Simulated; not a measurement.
`O[SiH]([SiH3])[SiH2]S`. Total charge 0; spin multiplicity 1.

```xyz
13

O     0.2841    0.3553    1.9091
Si    0.5782   -0.1863    0.3719
Si    1.8716    1.3997   -0.7578
Si   -1.5229   -0.5802   -0.5929
S    -2.7124   -1.4063    1.0102
H    -0.5264    0.0171    2.3041
H     1.2975   -1.4983    0.3834
H     2.1368    0.8893   -2.1315
H     3.1715    1.6351   -0.0750
H     1.1344    2.6869   -0.8613
H    -1.5152   -1.4786   -1.7787
H    -2.2426    0.6733   -0.9382
H    -1.9546   -2.5071    1.1566
```

**Question.** List the harmonic frequencies (cm⁻¹, unscaled) at PBE0-D4/def2-TZVP. (Best estimate.)

**Answer.** The calculation gave: 34, 67, 96, 115, 165, 190, 228, 374, 384, 415, 445, 497, 509, 525, 608, 704, 757, 798, 828, 857, 873, 921, 932, 936, 939, 2157, 2208, 2212, 2224, 2229, 2231, 2704, 3834.

**Question.** Is this a minimum?

**Answer.** Yes, all 33 modes are real.

**Question.** Give the ideal-gas thermochemistry at 298.15 K and 1 bar (rigid rotor, harmonic oscillator; point group C1, symmetry number 1).

**Answer.** Zero-point energy 197.4 kJ/mol; H(298) − E = 227.0 kJ/mol; entropy 422.8 J/(mol·K), of which translation 170.5, rotation 122.3, vibration 129.9; G(298) − E = 101.0 kJ/mol. Modes under 100 cm⁻¹ are hindered rotations or soft bends, so the harmonic entropy is rough.

Wall times of runs on this molecule (13 atoms): PBE0-D4/def2-TZVP relaxation, 1.8 min; PBE0-D4/def2-TZVP vibrational analysis, 4.5 min. They ran on 4 threads of Intel Xeon at 2.6 GHz. The hosts were shared, and the program was a development build.
